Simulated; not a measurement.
Start from `O=C=NB(Cl)Cl` and change one element to get `O=C=[N][Al]([Cl])[Cl]`.

PBE0-D4/def2-TZVP geometries, multiplicity 1. Each molecule was computed in one conformer, which needn't be the lowest.

```csv
property,`O=C=NB(Cl)Cl`
HOMO–LUMO gap (PBE/def2-TZVPP) / eV,4.89
HOMO–LUMO gap (B3LYP/def2-TZVPP) / eV,6.76
HOMO–LUMO gap (PBE0/def2-TZVPP) / eV,7.22
LUMO energy (B3LYP/def2-TZVPP) / eV,-2.03
HOMO energy (PBE/def2-TZVPP) / eV,-7.63
HOMO energy (PBE0/def2-TZVPP) / eV,-9.08
```

Q: What does the change do to each property? (An estimate is asked.)

A: The calculation gave: 
```tsv
property	`O=C=[N][Al]([Cl])[Cl]`	shift
HOMO–LUMO gap (PBE/def2-TZVPP) / eV	5.56	0.67
HOMO–LUMO gap (B3LYP/def2-TZVPP) / eV	7.29	0.53
HOMO–LUMO gap (PBE0/def2-TZVPP) / eV	7.77	0.55
LUMO energy (B3LYP/def2-TZVPP) / eV	-1.49	0.54
HOMO energy (PBE/def2-TZVPP) / eV	-7.63	0.00
HOMO energy (PBE0/def2-TZVPP) / eV	-9.05	0.03
```

B3LYP here is the variant with VWN-RPA as its local correlation; programs differ in this.

Positive LUMOs are unbound, so they and the gaps depend on the basis.

Wall times of runs on species here (6 atoms): PBE0-D4/def2-TZVPP single point (2 runs), 1.9 s each; PBE0-D4/def2-TZVP relaxation (2 runs), 15 to 45 s each; PBE0-D4/def2-TZVP vibrational analysis (2 runs), 69 s each. They ran on 4 threads of Arm Neoverse V2. The hosts were shared, and the program was a development build.
